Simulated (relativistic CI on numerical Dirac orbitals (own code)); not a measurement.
**Line list: Forbidden lines, Es LXXIV**

Computed by Dirac-Coulomb-Breit CI, separate exchange-only KLI orbitals for each configuration, QED by a radiative potential, unscaled Slater integrals (own radial code, finite nucleus).

Configuration list (outside the closed core [Ne]): 3s²3p⁶3d⁸, 3s²3p⁵3d⁹, 3s²3p⁴3d¹⁰, 3s3p⁶3d⁹, 3p⁶3d¹⁰, 3s3p⁵3d¹⁰, 3s²3p⁶3d⁷4s, 3s²3p⁶3d⁷4p, 3s²3p⁴3d⁹4s, 3s²3p⁶3d⁷4d, 3s²3p⁵3d⁸4s, 3s²3p⁶3d⁷4f, 3s²3p⁴3d⁹4p, 3s²3p⁴3d⁹4d, 3s²3p⁵3d⁸4p, 3s²3p⁶3d⁶4s², 3s3p⁵3d⁹4s, 3s²3p⁶3d⁶4s4p, 3s²3p⁵3d⁸4d, 3s3p⁵3d⁹4p, 3s²3p⁵3d⁸4f, 3s²3p⁶3d⁷5s, 3s²3p⁶3d⁶4s4d, 3s3p⁶3d⁸4s, 3s²3p⁶3d⁶4p², 3s²3p⁵3d⁷4s², 3s3p⁵3d⁹4d, 3s²3p⁶3d⁷5p, 3s²3p⁶3d⁶4p4d, 3p⁶3d⁹4s, 3s²3p⁶3d⁷5d, 3s²3p⁵3d⁷4s4p, 3s3p⁶3d⁸4p, 3s²3p⁶3d⁷5f, 3s²3p⁶3d⁷5g, 3p⁶3d⁹4p. Levels of other configurations are missing.

```csv
λ vac (Å),Lower,Upper,Type,A (s⁻¹),log gf
3.4559,3s²3p⁶3d⁸ ³F4 [1],3s²3p⁶3d⁷4s ³F4 [56],E2,8.99e+09,-3.84
3.4635,3s²3p⁶3d⁸ ¹D2 [2],3s²3p⁶3d⁷4s ¹F3 [58],E2,4.83e+10,-3.22
3.4649,3s²3p⁶3d⁸ ³F4 [1],3s²3p⁶3d⁷4s ³P2 [55],E2,4.90e+10,-3.36
3.4657,3s²3p⁶3d⁸ ¹S0 [3],3s²3p⁶3d⁷4s ³D2 [61],E2,4.25e+10,-3.42
3.4661,3s²3p⁶3d⁸ ³F4 [1],3s²3p⁶3d⁷4s ¹H5 [53],E2,9.82e+09,-3.71
3.4692,3s²3p⁶3d⁸ ³F4 [1],3s²3p⁶3d⁷4s ³H6 [51],E2,5.08e+10,-2.92
3.4692,3s²3p⁶3d⁸ ¹D2 [2],3s²3p⁶3d⁷4s ³F4 [56],E2,3.74e+10,-3.22
3.4702,3s²3p⁶3d⁸ ³F4 [1],3s²3p⁶3d⁷4s ⁵P3 [50],E2,1.94e+10,-3.61
3.4762,3s²3p⁶3d⁸ ³F3 [4],3s²3p⁶3d⁷4s ⁵F3 [80],E2,4.22e+10,-3.27
3.4770,3s²3p⁶3d⁸ ³F4 [1],3s²3p⁶3d⁷4s ³F4 [47],E2,2.13e+10,-3.46
3.4806,3s²3p⁶3d⁸ ³F4 [1],3s²3p⁶3d⁷4s ⁵F5 [46],E2,3.77e+10,-3.12
3.4807,3s²3p⁶3d⁸ ¹D2 [2],3s²3p⁶3d⁷4s ³P1 [52],E2,4.20e+10,-3.64
3.4849,3s²3p⁶3d⁸ ³F4 [1],3s²3p⁶3d⁷4s ³F3 [45],E2,1.89e+10,-3.62
3.4854,3s²3p⁶3d⁸ ¹D2 [2],3s²3p⁶3d⁷4s ⁵P2 [48],E2,2.70e+10,-3.61
3.4884,3s²3p⁶3d⁸ ³F4 [1],3s²3p⁶3d⁷4s ⁵F4 [44],E2,1.79e+10,-3.53
3.4989,3s²3p⁶3d⁸ ³P1 [7],3s²3p⁶3d⁷4s ⁵F3 [80],E2,1.81e+10,-3.63
3.5020,3s²3p⁶3d⁸ ¹D2 [2],3s²3p⁶3d⁷4s ⁵F4 [44],E2,1.08e+10,-3.75
3.7171,3s²3p⁶3d⁸ ¹G4 [6],3s²3p⁶3d⁷4s ³D2 [61],E2,4.52e+10,-3.33
3.7220,3s²3p⁶3d⁸ ³P1 [7],3s²3p⁶3d⁷4s ³D1 [60],E2,4.17e+10,-3.59
3.7339,3s²3p⁶3d⁸ ³F4 [1],3s²3p⁶3d⁷4s ¹D2 [35],E2,3.19e+10,-3.48
3.7376,3s²3p⁶3d⁸ ³F4 [1],3s²3p⁶3d⁷4s ³D3 [34],E2,4.63e+10,-3.17
3.7459,3s²3p⁶3d⁸ ³F3 [4],3s²3p⁶3d⁷4s ¹H5 [53],E2,2.10e+10,-3.31
3.7473,3s²3p⁶3d⁸ ³F3 [4],3s²3p⁶3d⁷4s ³P1 [52],E2,5.11e+10,-3.49
3.7489,3s²3p⁶3d⁸ ³P2 [5],3s²3p⁶3d⁷4s ³F3 [57],E2,3.94e+10,-3.24
3.7495,3s²3p⁶3d⁸ ¹D2 [2],3s²3p⁶3d⁷4s ¹D2 [35],E2,4.51e+10,-3.32
3.7500,3s²3p⁶3d⁸ ¹G4 [6],3s²3p⁶3d⁷4s ¹F3 [58],E2,4.74e+10,-3.16
3.7506,3s²3p⁶3d⁸ ³F4 [1],3s²3p⁶3d⁷4s ³P2 [32],E2,3.71e+10,-3.41
3.7527,3s²3p⁶3d⁸ ³F3 [4],3s²3p⁶3d⁷4s ⁵P2 [48],E2,3.73e+10,-3.40
3.7528,3s²3p⁶3d⁸ ³P1 [7],3s²3p⁶3d⁷4s ³F2 [59],E2,3.51e+10,-3.43
3.7554,3s²3p⁶3d⁸ ¹G4 [6],3s²3p⁶3d⁷4s ³F3 [57],E2,1.80e+10,-3.58
3.7567,3s²3p⁶3d⁸ ¹G4 [6],3s²3p⁶3d⁷4s ³F4 [56],E2,2.81e+10,-3.27
3.7587,3s²3p⁶3d⁸ ³F3 [4],3s²3p⁶3d⁷4s ³F4 [47],E2,5.24e+10,-3.00
3.7609,3s²3p⁶3d⁸ ³P2 [5],3s²3p⁶3d⁷4s ³P2 [55],E2,6.39e+10,-3.17
3.7639,3s²3p⁶3d⁸ ¹D2 [2],3s²3p⁶3d⁷4s ¹P1 [33],E2,1.07e+11,-3.17
3.7663,3s²3p⁶3d⁸ ¹D2 [2],3s²3p⁶3d⁷4s ³P2 [32],E2,2.60e+10,-3.56
3.7679,3s²3p⁶3d⁸ ³F3 [4],3s²3p⁶3d⁷4s ³F3 [45],E2,6.47e+10,-3.02
3.7687,3s²3p⁶3d⁸ ¹G4 [6],3s²3p⁶3d⁷4s ¹H5 [53],E2,8.73e+10,-2.69
3.7690,3s²3p⁶3d⁸ ³F4 [1],3s²3p⁶3d⁷4s ³F4 [31],E2,1.02e+11,-2.71
3.7709,3s²3p⁶3d⁸ ³P1 [7],3s²3p⁶3d⁷4s ³P2 [55],E2,3.76e+10,-3.40
3.7725,3s²3p⁶3d⁸ ¹G4 [6],3s²3p⁶3d⁷4s ³H6 [51],E2,9.37e+09,-3.59
3.7751,3s²3p⁶3d⁸ ³P2 [5],3s²3p⁶3d⁷4s ³F4 [47],E2,2.94e+10,-3.25
3.7752,3s²3p⁶3d⁸ ³F4 [1],3s²3p⁶3d⁷4s ⁵F5 [30],E2,2.90e+10,-3.17
3.7817,3s²3p⁶3d⁸ ¹G4 [6],3s²3p⁶3d⁷4s ³F4 [47],E2,2.23e+10,-3.37
3.7849,3s²3p⁶3d⁸ ¹D2 [2],3s²3p⁶3d⁷4s ³F4 [31],E2,3.69e+10,-3.15
3.7856,3s²3p⁶3d⁸ ¹S0 [3],3s²3p⁶3d⁷4s ¹D2 [35],E2,4.14e+10,-3.35
```

Terms are leading LS components. Brackets give the number of a level in order of energy, since labels repeat. The list gives strong lines, with weight on those to low levels, among the lowest 400 of 7795 levels, so that lines to higher ones, which can be the strongest, are missing. Levels whose partners in the same complex of configurations lie outside the list can be far off, and so can their lines. Rates are taken at the computed energies, electric ones in the length gauge.

At this charge energies of transitions that change n are usually good to better than 1 %, and those within a shell (Δn = 0) to a few per cent.

LS names give the leading component of a level, which can be under half, so a name can repeat, a term be missing and a line seem to break the LS rules.

Cost: the calculation behind this needed 13 s on one thread (processor not recorded).
